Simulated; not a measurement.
## Molecular dynamics of C3H5Al

Input file:

```yaml
crystal:
  periodic: [false, false, false]
  atoms:
    - { symbol: C, position_ang: [-0.152776, 1.168442, -1.149378] }
    - { symbol: C, position_ang: [0.089238, 0.427193, -0.050694] }
    - { symbol: C, position_ang: [0.479859, -1.05353, 0.088176] }
    - { symbol: Al, position_ang: [-0.45042, -0.285855, 1.62865] }
    - { symbol: H, position_ang: [0.06222, 0.79094, -2.170165] }
    - { symbol: H, position_ang: [-0.574337, 2.186244, -1.080631] }
    - { symbol: H, position_ang: [1.552681, -1.187124, 0.362405] }
    - { symbol: H, position_ang: [0.20426, -1.767605, -0.715964] }
    - { symbol: H, position_ang: [-1.122324, -0.325105, 3.070601] }
basis:
  gaussian: { orbitals: def2-SVP }
hamiltonian:
  xc: pbe
md:
  timestep: 1.0
  n_steps: 150
  ensemble: nve
  temperature: 300.0
  initial_velocities: maxwell_boltzmann
  seed: 233139
scf:
  lower_state_search: "off"
```

Command:

```bash
$ dft run input.yaml --threads 1 --pin off --max-ram 2048MiB --backend cpu --events-out ev --progress --plain --runs-dir out
```

It starts from a relaxed structure.

Output, in part (one step line in 3, the closing report, with atoms numbered from 0):

```
md step     0: t =     0.00 fs  T =   300.0 K  F+E_penalty+E_count = -9774.08323494 eV  E_kin = 0.271446 eV  conserved = -9773.81178894 eV  (19 SCF iters)
md step     3: t =     3.00 fs  T =   176.0 K  F+E_penalty+E_count = -9773.96577124 eV  E_kin = 0.159264 eV  conserved = -9773.80650695 eV  (21 SCF iters)
md step     6: t =     6.00 fs  T =   154.1 K  F+E_penalty+E_count = -9773.94999655 eV  E_kin = 0.139446 eV  conserved = -9773.81055041 eV  (22 SCF iters)
md step     9: t =     9.00 fs  T =    96.0 K  F+E_penalty+E_count = -9773.89340409 eV  E_kin = 0.086885 eV  conserved = -9773.80651951 eV  (22 SCF iters)
md step    12: t =    12.00 fs  T =   154.1 K  F+E_penalty+E_count = -9773.94876092 eV  E_kin = 0.139394 eV  conserved = -9773.80936696 eV  (21 SCF iters)
md step    15: t =    15.00 fs  T =   119.4 K  F+E_penalty+E_count = -9773.91610502 eV  E_kin = 0.108017 eV  conserved = -9773.80808790 eV  (22 SCF iters)
md step    18: t =    18.00 fs  T =    90.2 K  F+E_penalty+E_count = -9773.88959745 eV  E_kin = 0.081646 eV  conserved = -9773.80795123 eV  (22 SCF iters)
md step    21: t =    21.00 fs  T =   134.9 K  F+E_penalty+E_count = -9773.93195844 eV  E_kin = 0.122088 eV  conserved = -9773.80987018 eV  (22 SCF iters)
md step    24: t =    24.00 fs  T =   158.0 K  F+E_penalty+E_count = -9773.95036923 eV  E_kin = 0.142985 eV  conserved = -9773.80738441 eV  (22 SCF iters)
md step    27: t =    27.00 fs  T =   211.3 K  F+E_penalty+E_count = -9774.00164926 eV  E_kin = 0.191178 eV  conserved = -9773.81047099 eV  (21 SCF iters)
md step    30: t =    30.00 fs  T =   132.9 K  F+E_penalty+E_count = -9773.92669809 eV  E_kin = 0.120231 eV  conserved = -9773.80646681 eV  (22 SCF iters)
md step    33: t =    33.00 fs  T =   156.5 K  F+E_penalty+E_count = -9773.95108374 eV  E_kin = 0.141608 eV  conserved = -9773.80947623 eV  (22 SCF iters)
md step    36: t =    36.00 fs  T =   155.8 K  F+E_penalty+E_count = -9773.94873478 eV  E_kin = 0.140965 eV  conserved = -9773.80776986 eV  (22 SCF iters)
md step    39: t =    39.00 fs  T =   187.5 K  F+E_penalty+E_count = -9773.97923171 eV  E_kin = 0.169631 eV  conserved = -9773.80960030 eV  (22 SCF iters)
md step    42: t =    42.00 fs  T =   125.2 K  F+E_penalty+E_count = -9773.92174960 eV  E_kin = 0.113264 eV  conserved = -9773.80848551 eV  (21 SCF iters)
md step    45: t =    45.00 fs  T =    87.9 K  F+E_penalty+E_count = -9773.88691751 eV  E_kin = 0.079557 eV  conserved = -9773.80736038 eV  (22 SCF iters)
md step    48: t =    48.00 fs  T =   153.7 K  F+E_penalty+E_count = -9773.94820425 eV  E_kin = 0.139050 eV  conserved = -9773.80915395 eV  (22 SCF iters)
md step    51: t =    51.00 fs  T =   180.0 K  F+E_penalty+E_count = -9773.97144153 eV  E_kin = 0.162891 eV  conserved = -9773.80855070 eV  (22 SCF iters)
md step    54: t =    54.00 fs  T =   148.7 K  F+E_penalty+E_count = -9773.94341284 eV  E_kin = 0.134510 eV  conserved = -9773.80890262 eV  (22 SCF iters)
md step    57: t =    57.00 fs  T =   105.6 K  F+E_penalty+E_count = -9773.90293631 eV  E_kin = 0.095579 eV  conserved = -9773.80735717 eV  (22 SCF iters)
md step    60: t =    60.00 fs  T =   160.7 K  F+E_penalty+E_count = -9773.95419577 eV  E_kin = 0.145447 eV  conserved = -9773.80874902 eV  (22 SCF iters)
md step    63: t =    63.00 fs  T =   195.0 K  F+E_penalty+E_count = -9773.98574315 eV  E_kin = 0.176437 eV  conserved = -9773.80930638 eV  (21 SCF iters)
md step    66: t =    66.00 fs  T =   146.4 K  F+E_penalty+E_count = -9773.94050914 eV  E_kin = 0.132433 eV  conserved = -9773.80807652 eV  (21 SCF iters)
md step    69: t =    69.00 fs  T =   118.6 K  F+E_penalty+E_count = -9773.91550663 eV  E_kin = 0.107281 eV  conserved = -9773.80822584 eV  (21 SCF iters)
md step    72: t =    72.00 fs  T =   149.8 K  F+E_penalty+E_count = -9773.94339923 eV  E_kin = 0.135508 eV  conserved = -9773.80789128 eV  (21 SCF iters)
md step    75: t =    75.00 fs  T =   196.2 K  F+E_penalty+E_count = -9773.98665731 eV  E_kin = 0.177512 eV  conserved = -9773.80914515 eV  (21 SCF iters)
md step    78: t =    78.00 fs  T =   155.7 K  F+E_penalty+E_count = -9773.94892869 eV  E_kin = 0.140881 eV  conserved = -9773.80804756 eV  (22 SCF iters)
md step    81: t =    81.00 fs  T =   130.1 K  F+E_penalty+E_count = -9773.92596132 eV  E_kin = 0.117750 eV  conserved = -9773.80821084 eV  (22 SCF iters)
md step    84: t =    84.00 fs  T =   147.5 K  F+E_penalty+E_count = -9773.94216646 eV  E_kin = 0.133476 eV  conserved = -9773.80868997 eV  (22 SCF iters)
md step    87: t =    87.00 fs  T =   169.6 K  F+E_penalty+E_count = -9773.96223726 eV  E_kin = 0.153427 eV  conserved = -9773.80881069 eV  (22 SCF iters)
md step    90: t =    90.00 fs  T =   148.1 K  F+E_penalty+E_count = -9773.94281835 eV  E_kin = 0.134040 eV  conserved = -9773.80877824 eV  (22 SCF iters)
md step    93: t =    93.00 fs  T =   109.4 K  F+E_penalty+E_count = -9773.90650959 eV  E_kin = 0.098991 eV  conserved = -9773.80751864 eV  (22 SCF iters)
md step    96: t =    96.00 fs  T =   132.7 K  F+E_penalty+E_count = -9773.92809490 eV  E_kin = 0.120043 eV  conserved = -9773.80805173 eV  (22 SCF iters)
md step    99: t =    99.00 fs  T =   193.2 K  F+E_penalty+E_count = -9773.98407973 eV  E_kin = 0.174811 eV  conserved = -9773.80926907 eV  (22 SCF iters)
md step   102: t =   102.00 fs  T =   171.0 K  F+E_penalty+E_count = -9773.96291886 eV  E_kin = 0.154705 eV  conserved = -9773.80821387 eV  (21 SCF iters)
md step   105: t =   105.00 fs  T =   143.1 K  F+E_penalty+E_count = -9773.93873412 eV  E_kin = 0.129512 eV  conserved = -9773.80922163 eV  (22 SCF iters)
md step   108: t =   108.00 fs  T =   128.8 K  F+E_penalty+E_count = -9773.92375693 eV  E_kin = 0.116517 eV  conserved = -9773.80724040 eV  (22 SCF iters)
md step   111: t =   111.00 fs  T =   201.0 K  F+E_penalty+E_count = -9773.99123246 eV  E_kin = 0.181853 eV  conserved = -9773.80937922 eV  (21 SCF iters)
md step   114: t =   114.00 fs  T =   187.7 K  F+E_penalty+E_count = -9773.97807122 eV  E_kin = 0.169843 eV  conserved = -9773.80822792 eV  (22 SCF iters)
md step   117: t =   117.00 fs  T =   134.2 K  F+E_penalty+E_count = -9773.92999980 eV  E_kin = 0.121434 eV  conserved = -9773.80856584 eV  (22 SCF iters)
md step   120: t =   120.00 fs  T =   101.5 K  F+E_penalty+E_count = -9773.90040800 eV  E_kin = 0.091870 eV  conserved = -9773.80853777 eV  (21 SCF iters)
md step   123: t =   123.00 fs  T =   115.4 K  F+E_penalty+E_count = -9773.91229335 eV  E_kin = 0.104384 eV  conserved = -9773.80790935 eV  (22 SCF iters)
md step   126: t =   126.00 fs  T =   171.7 K  F+E_penalty+E_count = -9773.96531693 eV  E_kin = 0.155387 eV  conserved = -9773.80993009 eV  (21 SCF iters)
md step   129: t =   129.00 fs  T =   134.4 K  F+E_penalty+E_count = -9773.92851575 eV  E_kin = 0.121609 eV  conserved = -9773.80690700 eV  (21 SCF iters)
md step   132: t =   132.00 fs  T =   148.4 K  F+E_penalty+E_count = -9773.94374220 eV  E_kin = 0.134257 eV  conserved = -9773.80948485 eV  (22 SCF iters)
md step   135: t =   135.00 fs  T =   145.2 K  F+E_penalty+E_count = -9773.93907732 eV  E_kin = 0.131337 eV  conserved = -9773.80774071 eV  (22 SCF iters)
md step   138: t =   138.00 fs  T =   188.7 K  F+E_penalty+E_count = -9773.97994222 eV  E_kin = 0.170723 eV  conserved = -9773.80921943 eV  (21 SCF iters)
md step   141: t =   141.00 fs  T =   183.8 K  F+E_penalty+E_count = -9773.97525300 eV  E_kin = 0.166329 eV  conserved = -9773.80892377 eV  (21 SCF iters)
md step   144: t =   144.00 fs  T =   133.0 K  F+E_penalty+E_count = -9773.92787902 eV  E_kin = 0.120351 eV  conserved = -9773.80752848 eV  (21 SCF iters)
md step   147: t =   147.00 fs  T =   142.9 K  F+E_penalty+E_count = -9773.93859018 eV  E_kin = 0.129281 eV  conserved = -9773.80930953 eV  (22 SCF iters)
md step   150: t =   150.00 fs  T =   129.2 K  F+E_penalty+E_count = -9773.92393870 eV  E_kin = 0.116917 eV  conserved = -9773.80702179 eV  (21 SCF iters)
Total energy: -9773.92397574 eV, -359.1850811048 hartree
Atom 0 at    -0.116136     1.175013    -1.171552 Å, force    -0.644219     0.912119     0.541636 eV/Å
Atom 1 at     0.027343     0.407940    -0.088100 Å, force    -0.350999     0.003411     1.146762 eV/Å
Atom 2 at     0.518548    -1.028613     0.089573 Å, force     1.005336    -0.211889     0.323124 eV/Å
Atom 3 at    -0.471921    -0.289338     1.657546 Å, force     0.638317    -0.072664    -0.682671 eV/Å
Atom 4 at     0.301422     0.804130    -2.096871 Å, force     0.243013     0.015654    -1.040641 eV/Å
Atom 5 at    -0.665599     2.161224    -1.137794 Å, force     0.485416    -0.701772    -0.163428 eV/Å
Atom 6 at     1.652802    -1.223756     0.110784 Å, force    -0.943832     0.436349     0.280975 eV/Å
Atom 7 at     0.150225    -1.712360    -0.684023 Å, force    -0.360806    -0.407987    -0.285217 eV/Å
Atom 8 at    -0.900907    -0.384445     3.193968 Å, force    -0.072227     0.026778    -0.120541 eV/Å
Dipole moment:    -0.125385    -0.044397     0.133294 e Å
```

The run went to its last step. The conserved energy stayed within 0.71 meV per atom of its start (net change 0.53 meV per atom), so the integration is sound. Over the second half the temperature averaged 0.50 of the 300 K drawn at the start: a run that starts near a minimum puts about half its kinetic energy into the potential. A run of 0.15 ps of so small a system gives no equilibrium averages.

The same pairs are bonded in the first frame and the last. Pairs count as bonded within 1.25 times the sum of covalent radii (0.12 Å more for H–H).

Last frame:

```xyz
9
Properties=species:S:1:pos:R:3
C -0.116 1.175 -1.172
C 0.027 0.408 -0.088
C 0.518 -1.029 0.090
Al -0.472 -0.289 1.657
H 0.301 0.804 -2.097
H -0.666 2.161 -1.138
H 1.653 -1.224 0.111
H 0.150 -1.712 -0.684
H -0.901 -0.384 3.194
```

Run time: 6.1 min on 1 thread of Arm Neoverse N1 (shared host), peak memory 0.11 GiB.
